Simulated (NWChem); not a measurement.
Species: C$_{2}$H$_{4}$BF$_{2}$N; SMILES of its parts CC#N.FBF

```xyz
10

B      0.0006     1.3405     0.4166
H     -0.0005     1.3531     1.6378
F      1.1491     1.7385    -0.1939
F     -1.1398     1.7567    -0.1963
C      0.0016    -2.9614    -0.1119
C     -0.0062    -1.5202     0.0159
N     -0.0101    -0.3753     0.1149
H     -0.8925    -3.2908    -0.6602
H      0.0057    -3.4245     0.8853
H      0.8989    -3.2792    -0.6619
```
Atoms are numbered in this order, from 1.

The geometry was optimised at PBE0/def2-SVP.

List the 4 lowest vertical singlet excitations from PBE/6-31+G* (spherical d), TDA (NWChem).


| state | energy (eV) | oscillator strength | leading excitation (squared amplitude) |
|---|---|---|---|
| S1 | 5.06 | 0.000 | HOMO → LUMO+1 (0.85) |
| S2 | 5.21 | 0.044 | HOMO → LUMO (0.83) |
| S3 | 5.68 | 0.012 | HOMO → LUMO+2 (0.98) |
| S4 | 6.30 | 0.002 | HOMO−1 → LUMO (0.88) |
